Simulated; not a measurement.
A nudged elastic band was laid between two geometries of C3H9NSi (14 atoms, charge 0, multiplicity 1).

These are results of an electronic-structure code, RKS PBE-D4/def2-SVP, not measurements.

| Quantity | Value |
| --- | --- |
| movable images | 5 |
| climbing image | yes |
| spring | 5.0 eV/Å² |
| optimiser | quadratic models (default) |
| start path | IDPP |
| force threshold | 0.05 eV/Å |
| iteration limit | 60 |
| end points | relaxed |

Image 0:

```xyz
14
Properties=species:S:1:pos:R:3
C -1.195 1.327 0.934
Si 0.576 0.665 0.908
C 0.661 -1.077 0.119
C 0.107 -1.098 -1.271
N 0.865 -1.088 -2.306
H -1.597 1.432 -0.094
H -1.233 2.325 1.416
H -1.867 0.650 1.500
H 1.466 1.592 0.124
H 1.110 0.565 2.315
H 1.726 -1.388 0.098
H 0.094 -1.766 0.782
H -1.012 -1.093 -1.332
H 0.286 -1.076 -3.163
```

Image 6:

```xyz
14
Properties=species:S:1:pos:R:3
C -1.144 1.017 1.878
Si 0.057 0.864 0.427
C -0.146 -0.834 -0.432
C 0.737 -0.970 -1.632
N 1.816 -1.662 -1.606
H -2.195 0.932 1.534
H -1.028 1.997 2.384
H -0.961 0.221 2.627
H -0.209 1.953 -0.583
H 1.480 1.001 0.897
H 0.105 -1.626 0.304
H -1.217 -0.928 -0.717
H 0.397 -0.396 -2.531
H 2.293 -1.598 -2.522
```

Question: Which bonds break or form, and what moves?

Answer: No bond is made or broken. The dihedral H10–Si2–C3–H12 goes from 56 to 177°.

Question: Give the energies along the band, and the barrier.

Answer: The run converged. The highest image is number 3 of 0 to 6, 0.068 eV above the first end and 0.073 eV above the last; the last end lies 0.005 eV below the first. A vibrational analysis at the climbing image gives one clearly imaginary mode, 66i cm⁻¹: a first-order saddle point.

```tsv
image	path coordinate (Å)	energy (eV)	dihedral H10–Si2–C3–H12 (°)
0	0.00	0.000	56
1	1.00	0.016	74
2	1.99	0.050	94
3	2.99	0.068	115
4	3.99	0.048	137
5	4.99	0.012	158
6	5.99	-0.005	177
```

Question: What is the geometry of the highest image?

Answer: 
```xyz
14
Properties=species:S:1:pos:R:3
C -1.283 1.208 1.501
Si 0.361 0.751 0.685
C 0.290 -1.016 -0.072
C 0.438 -1.015 -1.562
N 1.513 -1.411 -2.137
H -2.108 1.198 0.760
H -1.236 2.223 1.945
H -1.537 0.492 2.308
H 0.684 1.746 -0.400
H 1.471 0.801 1.702
H 1.105 -1.626 0.367
H -0.687 -1.461 0.220
H -0.445 -0.618 -2.125
H 1.422 -1.301 -3.162
```

Question: What are the harmonic wavenumbers there?

Answer: 66i, 78, 167, 193, 230, 425, 464, 597, 640, 676, 685, 786, 821, 855, 874, 915, 987, 1065, 1080, 1123, 1217, 1230, 1352, 1381, 1384, 1387, 1686, 2149, 2156, 2897, 2975, 2979, 3057, 3074, 3078, 3363 cm⁻¹.

Time of the run: 43 s on 2 threads of INTEL(R) XEON(R) PLATINUM 8581C CPU @ 2.10GHz (Emerald Rapids), with other jobs on the host, peak memory 0.18 GiB.
